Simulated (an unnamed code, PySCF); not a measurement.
Si(F)2(H)(NCO) (CHF2NOSi), SMILES O=C=N[SiH](F)F. Atoms are numbered in the order given.

```xyz
7

Si    -0.9225     0.0348     0.3196
F     -1.4761    -1.3737    -0.2249
F     -1.5209     1.1825    -0.6351
N      0.7680     0.0442     0.1939
C      1.9631     0.0446     0.0636
O      3.1237     0.0466    -0.0526
H     -1.3742     0.2480     1.6982
```
Charge 0, spin multiplicity 1.

Coordinates come from a B3LYP-D3(BJ)/def2-SVP optimisation. Other conformers were not sampled.

Two levels are set side by side: PBE-D3(BJ)/def2-SVP (unnamed code) and B3LYP-D3(BJ)/def2-SVP (unnamed code). Each level has its own optimised geometry; the coordinates shown are those of the second. Frequencies come from the Hessian of PySCF at each geometry. Differences are taken from unrounded values.

```csv
quantity,B3LYP-D3(BJ),PBE-D3(BJ),PBE-D3(BJ) minus B3LYP-D3(BJ)
mean bond length (Å),1.458,1.469,0.011
bond Si1–F2 (Å),1.608,1.620,0.012
bond Si1–F3 (Å),1.608,1.620,0.012
bond Si1–N4 (Å),1.695,1.704,0.008
bond N4–C5 (Å),1.202,1.212,0.010
bond C5–O6 (Å),1.166,1.177,0.011
bond Si1–H7 (Å),1.466,1.481,0.014
highest harmonic wavenumber (cm⁻¹),2463,2418,-44
mean harmonic wavenumber (cm⁻¹),860,831,-29
zero-point energy (kcal/mol),18.43,17.81,-0.62
```

GGA bonds tend to be longer and softer than those of functionals with exact exchange. Differences between two approximate levels are no errors against the true value.
